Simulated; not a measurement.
Basis-set extrapolation for C$_{2}$H$_{8}$O$_{2}$Si (`CO[SiH2]OC`) (PBE0-D4/def2-TZVP geometry, frozen core). Multiplicity 1, RHF reference.

```csv
,def2-TZVPP,def2-QZVPP
HF,-519.235033,-519.256220
MP2 correlation,-0.945180,-1.015512
CCSD(T) correlation,-1.024718,not run
```

Energies in hartree. Use E(X) = E(∞) + A·exp(−7.88·√X) for Hartree–Fock and E(X) = E(∞) + B·X^(−2.97) for correlation, with X = 3 and 4, and add CCSD(T) minus MP2 of the smaller set to the MP2 limit.

Task: What is the CCSD(T) energy at the basis-set limit?

Result: HF limit: -519.256220 + (-0.021187) × 0.13774 = -519.25914. MP2 limit: -1.015512 + (-0.070332) × 0.74074 = -1.06761. Higher-order term: -1.024718 − (-0.945180) = -0.07954. Total: -520.40629 hartree, 384.7 kJ/mol below CCSD(T)/def2-TZVPP.

Wall-clock time of a run on this molecule: PBE0-D4/def2-TZVP relaxation, 54 s. It ran on one NVIDIA H100 GPU, with 2 threads of AMD EPYC 7R13. Shared host and GPU; development build.
